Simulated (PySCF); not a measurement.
Species: [Ga(CN)4]-, C₄GaN₄ (charge -1).
Structure used (PBE0-D3(BJ)/def2-SVP), in Å, numbered top down from 1:
```
atom  x, y, z in Å
Ga1    0.0095   -0.0081    0.0012
C2    -0.0001   -0.0084    1.9750
N3    -0.0001   -0.0086    3.1364
C4     1.8744   -0.0126   -0.6432
N5     2.9722   -0.0128   -1.0215
C6    -0.9064    1.6065   -0.6698
N7    -1.4413    2.5568   -1.0694
C8    -0.9170   -1.6175   -0.6682
N9    -1.4586   -2.5647   -1.0662
```

Level of theory: TDDFT CAM-B3LYP/def2-SVPD, vertical, gas phase, core orbitals frozen in the response in PySCF. The CAM-B3LYP/def2-SVPD calculation is non-relativistic and has no spin–orbit coupling, an omission that weighs most on gallium.

Transition dipole moments from the ground state, in atomic units and in the frame of the coordinates above (overall signs are arbitrary), for the states with f of 0.002 or more among the lowest 12:

```
state  E (eV)     μx      μy      μz
  S10   7.625  0.152  -0.004  -0.053
  S11   7.627  0.016   0.160   0.031
  S12   7.627  0.051  -0.035   0.152
```

Q: Work out the oscillator strengths.

A: f = (2/3) ΔE |μ|² with ΔE in hartree (27.2114 eV).

```tsv
state	|μ|² (au)	|μ| (D)	f
S10	0.026	0.41	0.005
S11	0.027	0.42	0.005
S12	0.027	0.42	0.005
```

Q: The point group is Td. Which irreducible representation does each state belong to?

A: From a totally symmetric ground state, an allowed state transforms like the component of the dipole operator along its μ. Every allowed level is T2, three states with equal energy: S10/S11/S12.

Q: How is the summed strength of these states shared among x, y and z?

A: (2/3) Σ ΔE μα² gives 0.005 for x, 0.005 for y and 0.005 for z, 0.015 in all.

Q: What peak molar absorption coefficient would the strongest computed level give as a lone Gaussian band 0.5 eV wide at half height?

A: ε(max) = 2.175×10⁸ f / FWHM, with the width in cm⁻¹. S10/S11/S12 (f summed): 2.175×10⁸ × 0.0149 / 4033 ≈ 800 L mol⁻¹ cm⁻¹.

S10/S11/S12 coincide within about 0.01 eV; within a degenerate level the directions of the single components are arbitrary.

No detachment energy is given for this anion; states above it aren't bound, and a finite basis only mimics them.

Cost: the TDDFT CAM-B3LYP/def2-SVPD run behind this (9 atoms in its input) took 52 s of wall time on one thread of Intel Xeon 6975P-C, with a peak memory of 1 GiB. The host was shared with other jobs, which can slow a run.
